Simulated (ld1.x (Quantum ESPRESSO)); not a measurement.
# Scattering properties, PAW potential for Np (Z = 93)

neptunium (Np), PAW, made with ld1.x (Quantum ESPRESSO) 7.5 (PBE, scalar-relativistic). Core [Xe] 4f14 5d10, reference 5f4 6s2 6p6 6d1 7s2 7p0. Waves: 6s (bound): rcut 2.35, rcutus 2.60 bohr; 7s (bound): rcut 2.35, rcutus 2.60 bohr; 6p (bound): rcut 2.60, rcutus 3.30 bohr; 7p (bound, empty): rcut 2.60, rcutus 3.30 bohr; 6d (bound): rcut 2.70, rcutus 3.50 bohr; 6d channel at 2.15 Ry: rcut 2.70, rcutus 3.50 bohr; 5f (bound): rcut 0.95, rcutus 1.05 bohr; 5f channel at 2.3 Ry: rcut 0.95, rcutus 1.05 bohr. Local part: all-electron potential smoothed inside 3.20 bohr (lloc = -2). Core correction: a·sin(br)/r model core, default radius (ld1.x builds one for every PAW set, though the input has nlcc=.false.). Augmentation charge: PSQ, inside the norm-conserving radii.

The phase is arctan(r·u′/u) with u = r·R(r), unwrapped; energies in Ry, scanned from -6 to 5 Ry. A pole is an energy at which the radial function vanishes at the test radius. The pseudo phase is shifted by a multiple of π to meet the all-electron one at the reference energy, and phase errors are pseudo minus all-electron; the curves can meet again beyond the range given. Levels narrower than the energy grid can be missing from the lists of poles. n/a: not evaluated, since a narrow level or a reset projector energy made the automatic matching unsafe.

Q: For each channel, where are the poles, and over which energies does the pseudopotential scatter like the atom?

A:

```json
{"channel": "s", "radius (bohr)": "3.80", "reference energy (Ry)": "-0.32", "poles, all-electron": "0.69", "poles, pseudo": "0.69", "unbroken range about the reference energy with phases within 0.05 rad": "n/a", "phase error 1 Ry above the reference energy (rad)": "n/a"}
{"channel": "p", "radius (bohr)": "3.80", "reference energy (Ry)": "-0.08", "poles, all-electron": "-1.73, 1.79", "poles, pseudo": "-1.73, 1.74", "unbroken range about the reference energy with phases within 0.05 rad": "below 2.9", "phase error 1 Ry above the reference energy (rad)": "-0.004"}
{"channel": "d", "radius (bohr)": "3.80", "reference energy (Ry)": "-0.17", "poles, all-electron": "0.21, 3.57", "poles, pseudo": "0.21, 3.62", "unbroken range about the reference energy with phases within 0.05 rad": "the whole range", "phase error 1 Ry above the reference energy (rad)": "+0.004"}
{"channel": "f", "radius (bohr)": "3.80", "reference energy (Ry)": "-0.31", "poles, all-electron": "-0.29, 2.28", "poles, pseudo": "-0.29, 2.28", "unbroken range about the reference energy with phases within 0.05 rad": "below 3.7", "phase error 1 Ry above the reference energy (rad)": "+0.006"}
```

Phases in the p channel:

| E (Ry) | all-electron | pseudo |
| --- | --- | --- |
| -6.00 | 1.459 | 1.459 |
| -5.74 | 1.456 | 1.456 |
| -5.48 | 1.453 | 1.453 |
| -5.22 | 1.450 | 1.450 |
| -4.96 | 1.447 | 1.447 |
| -4.70 | 1.443 | 1.443 |
| -4.44 | 1.439 | 1.438 |
| -4.18 | 1.434 | 1.434 |
| -3.92 | 1.429 | 1.429 |
| -3.66 | 1.423 | 1.423 |
| -3.40 | 1.416 | 1.416 |
| -3.14 | 1.408 | 1.408 |
| -2.88 | 1.398 | 1.398 |
| -2.62 | 1.385 | 1.385 |
| -2.36 | 1.367 | 1.367 |
| -2.10 | 1.334 | 1.334 |
| -1.84 | 1.058 | 1.058 |
| -1.58 | -1.726 | -1.726 |
| -1.32 | -1.785 | -1.785 |
| -1.06 | -1.827 | -1.827 |
| -0.80 | -1.877 | -1.877 |
| -0.54 | -1.951 | -1.951 |
| -0.28 | -2.082 | -2.082 |
| -0.02 | -2.375 | -2.375 |
| 0.24 | -3.167 | -3.169 |
| 0.50 | -4.049 | -4.054 |
| 0.76 | -4.391 | -4.395 |
| 1.02 | -4.538 | -4.542 |
| 1.28 | -4.619 | -4.624 |
| 1.54 | -4.673 | -4.679 |
| 1.80 | -4.713 | -4.722 |
| 2.06 | -4.748 | -4.760 |
| 2.32 | -4.781 | -4.797 |
| 2.58 | -4.815 | -4.841 |
| 2.84 | -4.856 | -4.899 |
| 3.10 | -4.911 | -4.994 |
| 3.36 | -4.997 | -5.201 |
| 3.62 | -5.167 | -5.918 |
| 3.88 | -5.648 | -7.138 |
| 4.14 | -6.811 | -7.514 |
| 4.40 | -7.387 | -7.648 |
| 4.66 | -7.579 | -7.716 |
| 4.92 | -7.669 | -7.759 |

Timing: the calculation behind this took 3 s (wall time) on one thread (processor not recorded).
